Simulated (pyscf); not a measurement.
## Multi-bond step: H₂Si=Si(SiH₃)–SiH(SiH₃)–SiH₃ (SMILES [SiH2]=[Si]([SiH3])[SiH]([SiH3])[SiH3]) + GeH₄ (SMILES [GeH4]) → H₃Si–SiH(SiH₃)–Si(SiH₃)(SiH₃)–GeH₃ (SMILES [SiH3][SiH]([SiH3])[Si]([SiH3])([SiH3])[GeH3])

Gas phase, singlet surface, charge 0. Bonds broken: Si4–H11, Ge19–H20. Bonds formed: Si2–Ge19, Si3–H11, Si4–H20. Optimised with ωB97X-D3(BJ)/def2-SVP in PySCF.

Transition state (Å):

```xyz
23

Si    -2.0422     2.3155     1.5761
Si    -1.0774     0.2738     2.1792
Si    -2.5728    -1.3125     1.3362
Si     0.0417     0.1914     0.1338
Si    -0.3827     1.4977    -1.7628
Si     0.7391    -1.9500    -0.4857
H     -3.0321     2.8232     2.5758
H     -2.7334     2.2734     0.2456
H     -0.9574     3.3455     1.4605
H     -1.9186    -2.6588     1.3061
H     -2.9840    -1.0085    -0.0756
H     -3.8181    -1.4242     2.1549
H     -0.3555     2.9469    -1.4218
H      0.6642     1.2103    -2.7876
H     -1.7181     1.1209    -2.3057
H     -0.3690    -2.6319    -1.2120
H      1.0985    -2.7329     0.7327
H      1.9307    -1.8690    -1.3820
Ge     1.8111     0.6365     2.2437
H      1.4711     0.7837     0.4259
H      3.2110     0.8684     1.6084
H      1.8864    -0.7125     2.9537
H      1.4202     1.9127     2.9811
```

One imaginary mode, 325i cm⁻¹; descent along it reached the named product on one side and a hydrogen-bridged adduct, told of below, on the other.

```
bond      change  reactant side (Å)  saddle  product side
--------  ------  -----------------  ------  ------------
Si4–H11   breaks              1.690     3.3           3.9
Ge19–H20  breaks              1.543   1.855           4.0
Si2–Ge19   forms                3.8     2.9         2.363
Si3–H11    forms              1.697   1.502         1.493
Si4–H20    forms                2.6   1.575         1.495
```

Electronic energies relative to the separated reactants (kcal/mol):

```
level                   barrier  reaction energy  reverse barrier
----------------------  -------  ---------------  ---------------
ωB97X-D3(BJ)/def2-TZVP      8.9            -56.5             65.4
PBE/def2-TZVP              12.9            -45.6             58.6
r²SCAN/def2-TZVP           13.1            -49.4             62.5
B3LYP-D3(BJ)/def2-TZVP     14.2            -49.9             64.1
PBE0-D3(BJ)/def2-TZVP       8.6            -53.2             61.8
M06-2X/def2-TZVP            9.5            -50.9             60.3
ωB97M-D3(BJ)/def2-TZVP     13.1            -50.8             63.9
HF/def2-TZVP               35.4            -46.7             82.1
```

With ωB97M-D3(BJ)/def2-TZVP energies and thermal terms (ideal gas, 1 atm, RRHO with modes under 100 cm⁻¹ raised to 100, one conformer, R ln 2 for rigid chiral ones), in kcal/mol:

| T (K) | ΔH‡ | ΔG‡ | ΔH | ΔG |
|---|---|---|---|---|
| 298 | 13.6 | 25.3 | -49.2 | -38.9 |
| 600 | 14.0 | 37.0 | -48.3 | -28.8 |
| 900 | 14.5 | 48.5 | -47.1 | -19.3 |
| 1200 | 15.2 | 59.7 | -46.0 | -10.2 |

On the reactant side the descent ends in an adduct with a Si–Si, H–Si contact (not fully relaxed), 5.0 kcal/mol under the separated species and 13.9 kcal/mol under the saddle at ωB97X-D3(BJ)/def2-TZVP. In that adduct H11 bridges Si3 and Si4 at nearly equal distances (1.697 and 1.690 Å), so it fits the named disilene and its isomer (H₃Si)₂Si=Si(SiH₃)₂ about equally well, and Si4–H11 is no full bond there. Forming that adduct from the separated species is a step of its own. At the saddle there is also a short Ge–Si contact that neither side keeps. H₂Si=Si(SiH₃)–SiH(SiH₃)–SiH₃ lies 29.0 kcal/mol over its isomer cyclic H₁₂Si₆ (SMILES [SiH3][SiH2][SiH]1[SiH2][SiH2][SiH2]1), and others may lie lower still (electronic energy, ωB97M-D3(BJ)). H₃Si–SiH(SiH₃)–Si(SiH₃)(SiH₃)–GeH₃ lies 10.1 kcal/mol over its isomer H₃Si–SiH(SiH₃)–Ge(SiH₃)(SiH₃)–SiH₃, and others may lie lower still (electronic energy, ωB97M-D3(BJ)). This is the saddle that the search found; another between the same sides may lie lower. Elements up to Kr have no core potential and no relativistic terms here.
